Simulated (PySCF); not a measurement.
# MBi for M along the halogens

r²SCAN with double-zeta basis sets in PySCF, for the lowest determinant that a PBE0 search found; no spin–orbit coupling. De refers to high-spin ground-configuration atoms. A positive dipole means M(−)Bi(+).

```json
{"M": "F", "basis": "def2-SVP", "state (unpaired electrons)": "triplet (π ↑↑)", "Re (Å)": "2.051", "ωe (cm⁻¹)": "566", "De (eV)": "3.66", "μ (D)": "3.14"}
{"M": "Br", "basis": "def2-SVP", "state (unpaired electrons)": "triplet (π ↑↑)", "Re (Å)": "2.615", "ωe (cm⁻¹)": "225", "De (eV)": "2.69", "μ (D)": "2.92"}
{"M": "At", "basis": "def2-SVP", "state (unpaired electrons)": "triplet (π ↑↑)", "Re (Å)": "2.892", "ωe (cm⁻¹)": "147", "De (eV)": "2.08", "μ (D)": "1.99"}
```

Q: The row for M = Cl is missing. Estimate Re, ωe and De as the mean of the rows for F and Br, and compare with the calculation.

A: The means are 2.333 Å, 396 cm⁻¹ and 3.17 eV. r²SCAN in def2-SVP gives BiCl as a triplet (π ↑↑) with Re = 2.477 Å, ωe = 337 cm⁻¹, De = 2.98 eV, so the estimate is off by -14.4 pm, +18 % and +0.20 eV.

Spin–orbit coupling is left out, which matters for elements this heavy, above all for dissociation energies. States were picked by a PBE0 search and need not be the measured ground states.
